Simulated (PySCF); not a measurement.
Species: Ga(AsH3)Et3, C6H18AsGa.
Bonds: Ga1–As2, Ga1–C6, Ga1–C13, Ga1–C20, C6–C7, C13–C14, C20–C21. Hydrogens: H3, H4, H5 on As2; H8, H9 on C6; H10, H11, H12 on C7; H15, H16 on C13; H17, H18, H19 on C14; H22, H23 on C20; H24, H25, H26 on C21.

Method used: PySCF, PBE0-D3(BJ)/def2-SVP geometry optimisation, gas phase.

List the bond lengths, angles and torsions at this level.

| bond | length (Å) |
| --- | --- |
| Ga1–As2 | 2.755 |
| Ga1–C6, Ga1–C13, Ga1–C20 | 1.998 |
| As2–H3, As2–H4, As2–H5 | 1.515 |
| C6–C7, C13–C14, C20–C21 | 1.525 |
| C6–H8 and 5 like bonds | 1.105 |
| C7–H10 and 8 like bonds | 1.104 |

Bonds in one row agree within 0.01 Å and their mean is given. A selection of angles:
| angle | degrees |
| --- | --- |
| As2–Ga1–C6 | 96.1 |
| C6–Ga1–C13 | 119.0 |
| Ga1–C6–C7 | 115.2 |

Dihedral angles: As2–Ga1–C6–C7 61° (synclinal); As2–Ga1–C13–C14 62° (synclinal); As2–Ga1–C20–C21 61° (synclinal). The mirror-image conformer, all signs reversed, is as good.

As2 (arsenic bonded to Ga and 3 H) has angles from 95.8° to 121.3°. All 3 C–C bonds measure 1.525 Å. Of the pairs four or more bonds apart, As2···H25 is among the closest relative to their van der Waals radii: 3.13 Å, 103 % of the sum of Bondi's values. All 3 C–Ga bonds measure 1.998 Å. Ga1 (gallium bonded to As and 3 C) has angles from 95.9° to 119.0°.

Point group: C3 (every atom within 0.08 Å of its image). Not checked by PBE0-D3(BJ)/def2-SVP frequencies. The numbers are those of one conformer.

Run time: the PBE0-D3(BJ)/def2-SVP geometry optimisation behind this (26 atoms in its input) took 9.8 min of wall time on 2 threads of Intel Xeon Platinum 8175M, with a peak memory of 1.7 GiB. The host was shared with other jobs, which can slow a run.
